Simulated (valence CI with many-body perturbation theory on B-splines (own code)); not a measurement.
E1 transitions of Rg⁷⁸⁺

Calculated by relativistic CI+MBPT: five valence electrons over a frozen Dirac-Fock core [Ar] 3d10, radial functions for each j: 11 s, 11 p, 10 d, 8 f, 5 g, 2 h, with the one-electron correlation potential Σ1, the two-electron term Σ2, the three-electron term Σ3, Breit, model QED; selected CI, second order for the rest, scaled by the run's own slope (own B-spline code, finite nucleus).

The last digits are not significant, and no measured levels were compared; by estimate large intervals hold to a few tenths of a per cent, small ones and those within an open d or f shell to about a per cent. Among the levels kept, up to 2300 cm⁻¹ of a level comes from second order outside the variational space, and about a tenth of that is noise between levels of different J, which matters for small intervals. The start configuration was taken from a lighter ion of the sequence.

Lines 51 to 100 of 572 in falling wavelength, among levels below 2281.0 eV, chosen from the strongest by gf and those to the six lowest levels. Wavelengths and rates use the calculated energies. Electric multipoles are in the length gauge, E1 and E2 with the static RPA response of the core. Weak lines are less certain than strong ones. Lines between different terms over intervals too small for the method are left out, as are lines whose strength nearly cancels. The highest levels of a list are the least certain.

Levels are named by their leading jj configuration (3d3/2^4 stands for four electrons in 3d with j = 3/2), which in mixed levels can hold well under half, so a name can repeat and another be missing. Letters in brackets count levels of one name in rising energy.

```tsv
λ vac (Å)	Upper	Lower	A (s⁻¹)	S (a.u.) with core polarisation	S without
58.94	(4s 4p1/2^2 4d3/2 4f7/2) J=9/2 [a]	(4s^2 4p1/2 4d3/2 4f7/2) J=7/2 [a]	3.75e+10	3.79e-02	3.97e-02
58.94	(4s 4p1/2^2 4d3/2 4f7/2) J=7/2 [a]	(4s^2 4p1/2 4d3/2 4f7/2) J=7/2 [a]	4.08e+10	3.30e-02	3.46e-02
58.93	(4s 4p1/2^2 4p3/2^2) J=5/2	(4s^2 4p1/2 4p3/2^2) J=3/2	4.94e+10	2.99e-02	3.14e-02
58.71	(4s 4p1/2^2 4p3/2 4d5/2) J=5/2 [a]	(4s^2 4p1/2 4p3/2 4d5/2) J=3/2 [a]	5.42e+10	3.25e-02	3.41e-02
58.63	(4s 4p1/2^2 4d3/2 4d5/2) J=9/2	(4s^2 4p1/2 4d3/2 4d5/2) J=9/2	4.58e+10	4.56e-02	4.78e-02
58.60	(4s 4p1/2^2 4d5/2^2) J=1/2	(4s^2 4p1/2 4d5/2^2) J=1/2	1.12e+11	2.22e-02	2.33e-02
58.60	(4s 4p1/2^2 4p3/2 4d5/2) J=7/2 [b]	(4s^2 4p1/2 4p3/2 4d5/2) J=5/2 [b]	2.62e+10	2.08e-02	2.19e-02
58.48	(4s 4p1/2^2 4d3/2 4f7/2) J=5/2 [a]	(4s^2 4p1/2 4d3/2 4f7/2) J=5/2 [a]	3.92e+10	2.32e-02	2.43e-02
58.48	(4s 4p1/2^2 4d3/2 4f7/2) J=9/2 [a]	(4s^2 4p1/2 4d3/2 4f7/2) J=9/2 [a]	5.20e+10	5.13e-02	5.38e-02
58.47	(4s 4p1/2^2 4d3/2 4f7/2) J=7/2 [a]	(4s^2 4p1/2 4d3/2 4f7/2) J=9/2 [a]	4.27e+10	3.37e-02	3.54e-02
58.42	(4s 4p1/2^2 4p3/2 4f5/2) J=7/2 [b]	(4s^2 4p1/2 4d3/2 4d5/2) J=7/2 [b]	2.80e+10	2.20e-02	2.31e-02
58.36	(4s 4p1/2^2 4d3/2 4d5/2) J=5/2 [a]	(4s^2 4p1/2 4d3/2 4d5/2) J=7/2 [a]	3.39e+10	1.99e-02	2.09e-02
58.28	(4s 4p1/2^2 4d3/2 4f5/2) J=7/2 [a]	(4s^2 4p1/2 4d3/2 4f5/2) J=9/2	9.30e+10	7.27e-02	7.62e-02
57.99	(4s 4p1/2^2 4p3/2 4d5/2) J=1/2	(4s^2 4p1/2 4p3/2 4d5/2) J=3/2 [b]	9.24e+10	1.78e-02	1.87e-02
57.63	(4s 4p1/2^2 4d3/2 4f7/2) J=11/2	(4s^2 4p1/2 4d3/2 4f7/2) J=11/2	5.48e+10	6.21e-02	6.51e-02
57.56	(4s 4p1/2^2 4d3/2^2) J=5/2	(4s^2 4p1/2 4d3/2^2) J=5/2	6.33e+10	3.57e-02	3.75e-02
57.55	(4s 4p1/2^2 4p3/2 4f7/2) J=5/2 [a]	(4s^2 4p1/2 4p3/2 4f7/2) J=7/2 [a]	3.11e+10	1.76e-02	1.84e-02
57.55	(4s 4p1/2^2 4p3/2 4d5/2) J=3/2 [b]	(4s^2 4p1/2 4p3/2 4d5/2) J=1/2	4.66e+10	1.75e-02	1.84e-02
57.49	(4s 4p1/2^2 4d3/2 4f5/2) J=5/2 [b]	(4s^2 4p1/2 4d3/2 4f5/2) J=7/2 [a]	7.32e+10	4.12e-02	4.32e-02
57.38	(4s 4p1/2^2 4d3/2 4f7/2) J=7/2 [b]	(4s^2 4p1/2 4d3/2 4f7/2) J=5/2 [a]	3.68e+10	2.75e-02	2.88e-02
57.29	(4s 4p1/2^2 4p3/2^2) J=1/2	(4s^2 4p1/2 4p3/2^2) J=1/2	1.10e+11	2.05e-02	2.15e-02
57.08	(4s 4p1/2^2 4p3/2 4d5/2) J=3/2 [b]	(4s^2 4p1/2 4p3/2 4d5/2) J=3/2 [b]	6.35e+10	2.33e-02	2.44e-02
56.87	(4s 4p1/2^2 4d5/2^2) J=3/2	(4s^2 4p1/2 4d5/2^2) J=5/2	1.00e+11	3.63e-02	3.81e-02
56.79	(4s 4p1/2^2 4d3/2 4f7/2) J=9/2 [b]	(4s^2 4p1/2 4d3/2 4f7/2) J=11/2	8.81e+10	7.96e-02	8.35e-02
56.77	(4s 4p1/2^2 4d3/2 4f7/2) J=5/2 [b]	(4s^2 4p1/2 4d3/2 4f7/2) J=3/2	3.98e+10	2.16e-02	2.26e-02
56.66	(4s 4p1/2^2 4p3/2 4d5/2) J=3/2 [a]	(4s^2 4p1/2 4p3/2 4d5/2) J=5/2 [a]	8.28e+10	2.97e-02	3.12e-02
56.17	(4s 4p1/2^2 4d3/2 4f5/2) J=7/2 [b]	(4s^2 4p1/2 4d3/2 4f5/2) J=7/2 [a]	5.01e+10	3.51e-02	3.67e-02
56.10	(4s 4p1/2^2 4p3/2 4f7/2) J=5/2 [b]	(4s^2 4p1/2 4p3/2 4f7/2) J=3/2	7.62e+10	3.99e-02	4.17e-02
55.97	(4s 4p1/2^2 4d3/2 4d5/2) J=7/2 [b]	(4s^2 4p1/2 4d3/2 4d5/2) J=9/2	8.17e+10	5.66e-02	5.93e-02
55.87	(4s 4p1/2^2 4d5/2^2) J=7/2	(4s^2 4p1/2 4d5/2^2) J=9/2	9.22e+10	6.35e-02	6.66e-02
55.81	(4s 4p1/2^2 4p3/2 4d5/2) J=7/2 [a]	(4s^2 4p1/2 4p3/2 4d5/2) J=9/2	3.87e+10	2.66e-02	2.79e-02
55.78	(4s 4p1/2^2 4d3/2 4f7/2) J=7/2 [b]	(4s^2 4p1/2 4d3/2 4f7/2) J=9/2 [a]	4.21e+10	2.89e-02	3.02e-02
55.59	(4s 4p1/2^2 4d3/2 4f5/2) J=9/2	(4s^2 4p1/2 4d3/2 4f5/2) J=9/2	6.53e+10	5.54e-02	5.80e-02
55.59	(4s 4p1/2^2 4p3/2 4f7/2) J=5/2 [b]	(4s^2 4p1/2 4p3/2 4f7/2) J=5/2 [b]	6.84e+10	3.48e-02	3.65e-02
55.58	(4s 4p1/2^2 4d3/2 4f7/2) J=11/2	(4s^2 4p1/2 4d3/2 4f7/2) J=9/2 [a]	1.71e+10	1.73e-02	1.81e-02
55.11	(4s 4p1/2^2 4d5/2^2) J=7/2	(4s^2 4p1/2 4d5/2^2) J=7/2	3.31e+10	2.18e-02	2.29e-02
54.94	(4s 4p1/2^2 4p3/2 4f7/2) J=7/2 [b]	(4s^2 4p1/2 4p3/2 4f7/2) J=9/2 [b]	8.30e+10	5.44e-02	5.70e-02
54.88	(4s 4p1/2^2 4p3/2 4f5/2) J=7/2 [b]	(4s^2 4p1/2 4p3/2 4f5/2) J=9/2	1.07e+11	6.96e-02	7.29e-02
54.81	(4s 4p1/2^2 4p3/2 4d5/2) J=5/2 [b]	(4s^2 4p1/2 4p3/2 4d5/2) J=7/2 [b]	1.10e+11	5.37e-02	5.63e-02
54.59	(4s 4p1/2^2 4p3/2 4f7/2) J=7/2 [b]	(4s^2 4p1/2 4p3/2 4f7/2) J=7/2 [b]	4.76e+10	3.06e-02	3.20e-02
54.54	(4s 4p1/2^2 4d3/2 4f7/2) J=5/2 [b]	(4s^2 4p1/2 4d3/2 4f7/2) J=7/2 [a]	3.69e+10	1.77e-02	1.86e-02
54.39	(4s 4p1/2 4p3/2^3) J=1/2	(4s^2 4p3/2^3) J=3/2	1.05e+11	1.67e-02	1.75e-02
54.34	(4s 4p1/2^2 4p3/2 4f7/2) J=9/2 [b]	(4s^2 4p1/2 4p3/2 4f7/2) J=11/2	1.09e+11	8.64e-02	9.05e-02
54.10	(4s 4p1/2 4p3/2^3) J=3/2 [b]	(4s^2 4p3/2^3) J=3/2	7.02e+10	2.19e-02	2.30e-02
54.10	(4p1/2^2 4p3/2^3) J=3/2	(4s 4p1/2 4p3/2^3) J=5/2	1.17e+11	3.65e-02	3.83e-02
54.00	(4s 4p1/2^2 4d3/2 4d5/2) J=5/2 [b]	(4s^2 4p1/2 4d3/2 4d5/2) J=7/2 [a]	5.36e+10	2.50e-02	2.62e-02
53.94	(4s 4p1/2^2 4p3/2 4d5/2) J=5/2 [b]	(4s^2 4p1/2 4p3/2 4d5/2) J=5/2 [b]	3.91e+10	1.82e-02	1.91e-02
53.89	(4s 4p1/2^2 4p3/2^2) J=3/2	(4s^2 4p1/2 4p3/2^2) J=5/2	1.25e+11	3.86e-02	4.05e-02
53.64	(4s 4p1/2^2 4p3/2 4f7/2) J=7/2 [b]	(4s^2 4p1/2 4p3/2 4f7/2) J=5/2 [a]	3.59e+10	2.19e-02	2.29e-02
53.47	(4s 4p1/2^2 4p3/2 4f5/2) J=5/2 [b]	(4s^2 4p1/2 4p3/2 4f5/2) J=7/2 [a]	7.08e+10	3.20e-02	3.36e-02
```

A run of the calculation behind this needed 4.9 min of wall time on one thread of Arm Neoverse V2. The host was shared with other jobs.
